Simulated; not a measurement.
The gradient vanishes at this geometry of [ZrH5]−.

```xyz
6

Zr     0.0000     0.0000     0.0000
H      0.0000     0.0000     2.0035
H      0.0000     0.0000    -2.0035
H      1.8948     0.0000     0.0000
H     -0.9474     1.6409     0.0000
H     -0.9474    -1.6409     0.0000
```
Charge -1, spin multiplicity 1.

### Question
A frequency calculation with PBE/def2-TZVPD with def2 ECPs, restricted follows. What does it show?

### Answer
Saddle of order 2, 512i, 512i cm⁻¹. Harmonic wavenumbers (cm⁻¹): 512i, 512i, 323, 576, 576, 640, 640, 1222, 1396, 1504, 1504, 1571. The lowest imaginary mode moves mainly H2, H3. Stepping along it and relaxing lowers the energy by 27.97 kJ/mol: the bonds are kept, in a shape that is five-coordinate with largest angles of 131° and 131° (that point against this one: H–Zr 1.91/1.95 against 1.89/2.00 Å; sorted bond angles differing by up to 49°), and the point group is then C4v (a square pyramid; minimum).
